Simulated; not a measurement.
All-electron atom: Rf3+ in [Xe] 4f14 5d10 5f14 6s1 6p6 7s2 (not the ground configuration).

Method: scalar-relativistic Kohn-Sham, PBE, spin-polarised, spherical densities, finite nucleus; open shells are filled with parallel spins first (spin-orbit coupling, left out, can overturn this in heavy ions); Fermi nuclear charge, rms radius 5.95 fm (estimated from 0.836 A^(1/3) + 0.57 fm); computed with a radial shooting solver on a logarithmic mesh with Libxc functionals.

Energy parts (hartree):
part                       energy
total                 -38456.3764
kinetic                48096.4924
electron-nucleus      -99861.1023
Hartree                13899.5617
exchange-correlation    -591.3281

Orbitals (lengths in bohr, moments of r in powers of bohr; <r^-3> diverges for s and p1/2):
orbital  occ.  eigenvalue (hartree)  <r^-3>
1s up       1             -5794.700       -
1s down     1             -5794.696       -
2s up       1             -1139.789       -
2s down     1             -1139.787       -
2p up       3             -898.4527   81660
2p down     3             -898.4505   81660
3s up       1             -299.6480       -
3s down     1             -299.6459       -
3p up       3             -234.4257   20810
3p down     3             -234.4236   20810
3d up       5             -188.3439    2028
3d down     5             -188.3418    2028
4s up       1             -82.60993       -
4s down     1             -82.60659       -
4p up       3             -61.42418    5831
4p down     3             -61.42040    5831
4d up       5             -43.85836   529.8
4d down     5             -43.85418   529.8
4f up       7             -26.56004   123.3
4f down     7             -26.55607   123.3
5s up       1             -20.55640       -
5s down     1             -20.55046       -
5p up       3             -13.68045    1556
5p down     3             -13.67389    1557
5d up       5              -7.54579   120.3
5d down     5              -7.53476   120.6
5f up       7              -1.94306   16.77
5f down     7              -1.92290   16.85
6s up       1              -4.12343       -
6s down     0              -4.09185       -
6p up       3              -2.45353   262.3
6p down     3              -2.42816   259.5
7s up       1              -1.10484       -
7s down     1              -1.10149       -

The highest occupied level is 7s down at -29.973 eV. The configuration is held as typed, so some empty levels lie below it. Summed over all electrons, <r^2> = 55.73 bohr^2, which gives a Langevin (diamagnetic) susceptibility term of -44.1 x 10^-6 cm^3/mol. The spin density at the nucleus is 5490 e/bohr^3 (1s 16, 2s 5, 3s 2, 4s -0, 5s 5, 6s 5458, 7s 4). The electron density at the nucleus is 1.95e+07 e/bohr^3 (large components only).

Time and hardware: the run behind this needed 0.5 s on one thread (processor not recorded).
